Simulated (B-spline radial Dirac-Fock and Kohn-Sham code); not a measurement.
**The N6-O45O45 Auger spectrum of Cm³⁺**

System: curium as Cm³⁺ in the configuration [Rn] 5f6 6d1 (not the ground configuration).

Method: Dirac-Fock (average of configuration) total-energy differences with a finite nucleus, the Breit interaction including its frequency dependence, and self-energy and vacuum-polarisation corrections. Computed with an atomic code on a B-spline grid. The two-hole levels come from diagonalising the Coulomb interaction among the jj configurations; intensities are independent-particle Coulomb rates. Kinetic energies are from the vacuum level. Electron correlation is not included. Open outer shells are spectators and are not coupled to the holes.

| kinetic energy (eV) | J | leading jj holes (weight) | leading LS term (weight) |
| --- | --- | --- | --- |
| 165.7 | 0 | O4O4 (0.97) | ¹S0 (0.57) |
| 171.5 | 2 | O4O4 (0.99) | ³F2 (0.56) |
| 180.2 | 4 | O4O5 (0.99) | ¹G4 (0.89) |
| 180.7 | 1 | O4O5 (1.00) | ³P1 (1.00) |
| 181.7 | 2 | O4O5 (0.98) | ³P2 (0.51) |
| 183.8 | 3 | O4O5 (1.00) | ³F3 (1.00) |
| 188.0 | 0 | O5O5 (0.97) | ³P0 (0.57) |
| 192.3 | 2 | O5O5 (1.00) | ¹D2 (0.49) |
| 194.4 | 4 | O5O5 (0.99) | ³F4 (0.89) |

The intensity is shared as follows: 180.2 eV 45.5 %, 171.5 eV 21.1 %, 165.7 eV 8.8 %, 183.8 eV 8.3 %, 192.3 eV 6.4 %, 194.4 eV 4.0 %, 181.7 eV 3.7 %, 180.7 eV 1.5 %, 188.0 eV 0.6 %.

The strongest line, by its leading LS label ¹G4, lies at 180.2 eV. The mean weight of the leading component is 0.99 in jj and 0.72 in LS coupling, so jj labels describe these levels better.
